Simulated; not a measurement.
```xyz
12

B    -0.9848    0.5695   -1.5654
Si   -0.0676   -0.4718   -0.1457
C    -0.4576   -1.1066    1.5667
C     1.5010    0.5233   -0.3489
S     0.0965    1.7130   -0.3289
H    -0.4878    0.5070   -2.6536
H    -2.1527    0.7996   -1.4357
H    -0.2746   -2.1831    1.6200
H    -1.5114   -0.9327    1.7939
H     0.1583   -0.6111    2.3193
H     2.1745    0.6868    0.4891
H     2.0062    0.5061   -1.3110
```

The species carries charge 0 and has multiplicity 1. The bonds changed during the relaxation, so this is another structure than the one it started from.

(1) List the ωB97M-V/def2-TZVPP orbital energies in eV (the Gaussian-basis code of the program). (An estimate is asked.)

Answers

(1) Computed: Occupied: -2427.25, -1807.21, -282.30, -281.57, -221.18, -187.09, -164.28, -164.21, -164.13, -148.28, -102.49, -102.36, -102.29, -25.44, -22.76, -20.46, -17.12, -15.81, -14.85, -14.39, -14.36, -13.22, -12.08, -11.42, -10.56, -9.76, -9.02. Lowest empty: 0.62, 2.10, 2.25, 2.80, 3.13, 3.51, 3.65, 3.99.

Wall-clock time of a run on this molecule (12 atoms): wB97M-V/def2-TZVPP single point, 15 s. It ran on 4 threads of Arm Neoverse V1. The host was shared with other jobs. The program was a development build.
